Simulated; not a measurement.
Reactions of H4S2Si (`[SiH3]SS`).

Gas-phase electronic energies from the program, PBE0-D4/def2-TZVP geometries. CCSD(T)/CBS adds triple-zeta CCSD(T) − MP2 to the extrapolated MP2 energy (def2 sets, frozen cores). This one scheme is used for every species, atoms too. DFT in def2-TZVPP. No spin–orbit coupling; open shells (•) take unrestricted orbitals. Spin–orbit coupling would lower the free atoms: a little for S, Si. def2 core potentials past Kr. For Br, Ga, In outer-core shells are correlated without core-valence functions, so the limit isn't a true one: a few kJ/mol of doubt a bond, and 10 to 20 or more in all where bonds break to atoms. Scalar relativity is left out up to krypton. Each species was taken in one conformer, which may not be the lowest.

```tsv
reaction	ωB97M-V (eV)	HF/CBS(def2) (eV)	PBE0-D4 (eV)	ωB97X-V (eV)
`[SiH3]SS` → `SS` + `[SiH2]`	2.97	2.81	3.16	3.11
`[SiH3]SS` + `F[SiH](F)S` → `F[SiH](F)S[SiH3]` + `SS`	-0.07	-0.08	-0.07	-0.07
`[SiH3]SS` + `FC1BO1` → `FC1([SiH3])BO1` + `SS`	0.71	0.76	0.76	0.71
`[SiH3]SS` + `BCCl` → `BC([SiH3])Cl` + `SS`	0.49	0.61	0.51	0.51
`[SiH3]SS` + `C[O][Ga]([OH])[Br]` → `C[O][Ga]([Br])[O][SiH3]` + `SS`	-0.42	-0.70	-0.33	-0.44
`[SiH3]SS` → `[SH]`• + `[SiH3][S]`•	2.91	1.35	2.88	2.84
`[SiH3]SS` → 4 H• + 2 S• + Si•	20.39	14.34	20.05	20.45
`[SiH3]SS` + `[CH3][In]([NH2])[OH]` → `[CH3][In]([NH2])[O][SiH3]` + `SS`	-0.57	-0.82	-0.47	-0.58
```

Question: Give the CCSD(T)/CBS values in the same order. (An estimate is asked.)

Answer: Computed: 3.04, -0.06, 0.73, 0.50, -0.43, 2.89, 20.25, -0.57 eV.

Largest T1 diagnostic: 0.016, for `FC1([SiH3])BO1`.

Wall times of runs on species here (2 to 13 atoms): PBE0-D4/def2-TZVPP single point (15 runs), 0.25 to 11 s each on 2 to 4 threads, plus one NVIDIA H100 GPU for 2 of the runs; PBE0-D4/def2-TZVP vibrational analysis (13 runs), 0.9 s to 9.2 min each on 2 to 4 threads, plus one NVIDIA H100 GPU for 2 of the runs. They ran on various AMD EPYC, Arm Neoverse and Intel Xeon processors (where recorded). Some hosts and some GPUs were shared with other jobs. The program was a development build.
